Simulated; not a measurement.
`CC#[C][GeH2][NH2]` + `CF` → `[NH2][GeH2][CH2]F` + `C#CC`  (formal exchange of groups at a Ge–C bond)

Isolated molecules relaxed with PBE0-D4/def2-TZVP; ΔE leaves out vibrations. CCSD(T)/CBS is the MP2 limit (def2-TZVPP, def2-QZVPP) plus CCSD(T) − MP2 in def2-TZVPP, frozen cores. This one scheme is used for every species. DFT in def2-TZVPP. For Ge outer-core shells are correlated without core-valence functions, which leaves a few kJ/mol of doubt a bond. Scalar relativity is left out up to krypton. Each species was taken in one conformer, which may not be the lowest.

| level | ΔE (kcal/mol) | difference from CCSD(T)/CBS |
| --- | --- | --- |
| PBE-D4 | 11.1 | -1.2 |
| r2SCAN-D4 | 12.1 | -0.2 |
| PBE0-D4 | 12.1 | -0.2 |
| ωB97X-V | 11.8 | -0.5 |
| PBE | 11.1 | -1.2 |
| SCS-MP2/def2-TZVPP | 14.5 | 2.2 |
| CCSD(T)/def2-TZVPP | 13.4 | 1.1 |
| HF/def2-QZVPP | 14.6 | 2.3 |
| MP2/def2-QZVPP | 13.8 | 1.5 |
| CCSD/CBS(def2) | 12.2 | -0.1 |
| CCSD(T)/CBS | 12.3 | 0 |

Largest T1 diagnostic among the species: 0.011.

From PBE to PBE0 (25 % exact exchange), in def2-TZVPP and without D4, ΔE moves by +1.0 kcal/mol.

CCSD(T)/CBS has its own doubt, a few kJ/mol and more with outer-core shells, so smaller differences from it don't rank the levels.

Wall times of runs on species here (5 to 12 atoms): PBE-D4/def2-TZVPP single point (4 runs), 0.7 to 1.9 s each; CCSD(T)/def2-TZVPP single point (4 runs), 1.5 s to 2.4 min each. They ran on 2 to 4 threads of Arm Neoverse V1 or Intel Xeon 6975P-C (where recorded). Some hosts were shared, so the times are rough. The program was a development build.
